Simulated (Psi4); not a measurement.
C4H10Cd, charge +1, doublet, geometry from GFN2-xTB (such geometries of metal compounds can be far from the true shape) (a state made from the parent by changing its charge; the spin is typed, not shown lowest) (all electrons, no relativity); Psi4 with MN15/3-21G.

A correct input:

The Psi4 input:
```
memory 2 GB

molecule mol {
1 2
Cd   -0.561247   -0.262609   -0.182826
C    -0.029129   -0.971702    1.926261
C     1.412635   -0.641024    2.153161
H    -0.237724   -2.041477    1.916783
H    -0.714713   -0.414699    2.566947
H     1.605860    0.435462    2.113534
H     2.076665   -1.176700    1.467848
H     1.682613   -0.967543    3.164518
C     0.209651    1.110028   -1.842718
C     1.356591    1.885549   -1.274661
H    -0.650682    1.726546   -2.104225
H     0.494693    0.424488   -2.642035
H     2.191287    1.241761   -0.980490
H     1.054216    2.528716   -0.442272
H     1.739157    2.551569   -2.057229
}

set {
  basis 3-21g
  reference uks
  scf_type pk
}

energy('mn15')
print_variables()
```

It converges to -5599.89873 Eh.

Edit:
```diff
 molecule mol {
-1 2
+2 1
```

Question: Predict the outcome of the edited job.

Answer: Charge and multiplicity are swapped. The run ends without an error, but with the wrong result: -5599.40764 Eh against -5599.89873 Eh for the correct input (308.2 kcal/mol). Signs: <S^2> 0.00 in place of 0.79.

Edit:
```diff
-energy('mn15')
+single_point('mn15')
 print_variables()
```

Question: Predict the outcome of the edited job.

Answer: The driver's name is misspelt. The program stops before any SCF cycle: `NameError: name 'single_point' is not defined`.

Edit:
```diff
+units bohr
 }
```

Question: What happens when this is run?

Answer: Units bohr was typed over coordinates in ångström. The run ends without an error, but with the wrong result: -5589.19202 Eh against -5599.89873 Eh for the correct input (10.71 Eh). Signs: nuclear repulsion 794.28 Eh in place of 420.31 Eh; <S^2> 0.75 in place of 0.79.

Edit:
```diff
 1 2
-Cd   -0.561247   -0.262609   -0.182826
-C    -0.029129   -0.971702    1.926261
-C     1.412635   -0.641024    2.153161
-H    -0.237724   -2.041477    1.916783
-H    -0.714713   -0.414699    2.566947
-H     1.605860    0.435462    2.113534
-H     2.076665   -1.176700    1.467848
-H     1.682613   -0.967543    3.164518
-C     0.209651    1.110028   -1.842718
-C     1.356591    1.885549   -1.274661
-H    -0.650682    1.726546   -2.104225
-H     0.494693    0.424488   -2.642035
-H     2.191287    1.241761   -0.980490
-H     1.054216    2.528716   -0.442272
-H     1.739157    2.551569   -2.057229
+Cd   -0.56124709   -0.26260900   -0.18282574
+C    -0.02912920   -0.97170162    1.92626067
+C     1.41263543   -0.64102404    2.15316076
+H    -0.23772438   -2.04147725    1.91678320
+H    -0.71471305   -0.41469871    2.56694675
+H     1.60585976    0.43546249    2.11353391
+H     2.07666451   -1.17670047    1.46784820
+H     1.68261307   -0.96754256    3.16451814
+C     0.20965072    1.11002834   -1.84271820
+Cc     1.35659137    1.88554866   -1.27466054
+H    -0.65068224    1.72654552   -2.10422473
+H     0.49469293    0.42448846   -2.64203515
+H     2.19128732    1.24176146   -0.98049018
+H     1.05421585    2.52871579   -0.44227247
+H     1.73915685    2.55156922   -2.05722865
 }
```

Question: What does the program do after this edit?

Answer: The element symbol of atom 10 was typed as Cc. The program stops before any SCF cycle: `qcelemental.exceptions.NotAnElementError: Cc`.
